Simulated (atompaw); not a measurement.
**Ra: PAW (atompaw) pseudisation with PBEsol, scalar-relativistic reference atom.**

Input for atompaw 4.2.0.5:

```
Ra 88
GGA-PBESOL scalarrelativistic loggrid 2001 logderivrange -5 5 251
7 7 6 4 0 0
7 1 0
6 2 0
0 0 0
c
c
c
c
c
v
v
c
c
c
c
v
v
c
c
c
v
c
2
3.00 2.60 2.85 1.55
n
n
y
5.2
n
custom polynom vanderbiltortho gaussian
bessel
2.85
3.00
2.65
3.00
3.00
3.00
PWSCFOUT
UPFDX 0.0125d0 UPFXMIN -7.d0 UPFZMESH 88.d0
END
```

Command:

```bash
atompaw < Ra.input > Ra.log
```

The program printed (summary file):

```
Completed calculations for Ra (AE)

 Exchange-correlation type: GGA, Perdew-Burke-Ernzerhof modified (PBEsol)

 Radial integration grid is logarithmic
 r0 =   7.8597703E-05 h =   6.9165979E-03   n =      2001 rmax =   8.0000000E+01

 Scalar relativistic calculation

 AEatom converged in  38 iterations
   nz     =  88.00
   delta  =       3.259057458500E-15

 All Electron Orbital energies:
  n  l      occupancy      energy
  1  0      2.0000000E+00 -7.6592773E+03
  2  0      2.0000000E+00 -1.4076140E+03
  3  0      2.0000000E+00 -3.4915058E+02
  4  0      2.0000000E+00 -8.5631815E+01
  5  0      2.0000000E+00 -1.7818938E+01
  6  0      2.0000000E+00 -2.5745730E+00
  7  0      2.0000000E+00 -2.4307309E-01
  2  1      6.0000000E+00 -1.1855877E+03
  3  1      6.0000000E+00 -2.8681214E+02
  4  1      6.0000000E+00 -6.5244096E+01
  5  1      6.0000000E+00 -1.1727552E+01
  6  1      6.0000000E+00 -1.2203667E+00
  7  1      0.0000000E+00 -7.2707902E-02
  3  2      1.0000000E+01 -2.2913420E+02
  4  2      1.0000000E+01 -4.3518597E+01
  5  2      1.0000000E+01 -5.0847924E+00
  6  2      0.0000000E+00 -9.7536619E-02
  4  3      1.4000000E+01 -2.0031192E+01

 Total energy
   Total                    :   -49936.01433833540796

 ---
 Completed calculations for Ra (SC)

 Exchange-correlation type: GGA, Perdew-Burke-Ernzerhof modified (PBEsol)

 Radial integration grid is logarithmic
 r0 =   7.8597703E-05 h =   6.9165979E-03   n =      2001 rmax =   8.0000000E+01

 Scalar relativistic calculation

 SCatom converged in   6 iterations
   nz     =  88.00
   delta  =       2.893213660905E-17

 Valence Electron Orbital energies:
  n  l      occupancy      energy
   6  0      2.0000000E+00 -2.5745730E+00
   7  0      2.0000000E+00 -2.4307309E-01
   6  1      6.0000000E+00 -1.2203667E+00
   7  1      0.0000000E+00 -7.2707902E-02
   6  2      0.0000000E+00 -9.7536619E-02

 Total energy
   Total                    :   -49936.01433832554903
   Valence                  :     -898.23167891495825

 PAW parameters:
       lmax =            2
         rc =    3.0148020275862750
        irc =         1527
   rc_shape =    2.6072122188646389
    rc_vloc =    2.8525116860106885
    rc_core =    1.5519561990557103
   Vloc: truncated form - Vps(r)=A.sin(qr)/r for r<rc
   Projector type: polynomial pseudization + Vanderbilt ortho.
   Gaussian compensation charge shape with gausstol =   1.0000E-04

 Number of basis functions     6
 No.   n  nodes  l      Energy         Cp coeff         Occ
  1    6    5    0   -0.2574573E+01 -0.2496399E+00  0.2000000E+01
  2    7    6    0   -0.2430731E+00  0.4799972E+02  0.2000000E+01
  3    6    4    1   -0.1220367E+01  0.1011375E+02  0.6000000E+01
  4    7    5    1   -0.7270790E-01  0.3187840E+03  0.0000000E+00
  5    6    3    2   -0.9753662E-01 -0.2068969E+02  0.0000000E+00
  6  999    4    2    0.5200000E+01  0.1424823E+01  0.0000000E+00

 Eigenvalues of overlap operator (in the basis of projectors):
    1        4.73814972E-01
    2        9.26886044E-01
    3        2.61177868E+00
    4        5.22666524E+00
    5        2.53485412E+01
    6        4.28081785E+02

 Orbital leakage outside PAW augmentation regions
   orb  is_core?  %out_of_sphere
   1 0    T           0.00
   2 0    T           0.00
   3 0    T           0.00
   4 0    T           0.00
   5 0    T           0.00
   6 0    F           1.90
   7 0    F          88.41
   2 1    T           0.00
   3 1    T          -0.00
   4 1    T           0.00
   5 1    T           0.00
   6 1    F          10.58
   7 1    F          96.62
   3 2    T           0.00
   4 2    T           0.00
   5 2    T           0.01
   6 2    F          71.07
   4 3    T           0.00

 Summary of PAW energies
   Total valence energy     :   -898.23174037456511
   Smooth energy            :     58.49869842644414
   One center               :   -956.73043880100920
   Smooth kinetic           :     12.89375669077246
   Vloc energy              :     29.52300379948574
   Smooth exch-corr         :    -23.40411981109379
   One-center xc            :   -836.58002981543302
```

The run took about 14 s on one core of a shared server CPU.
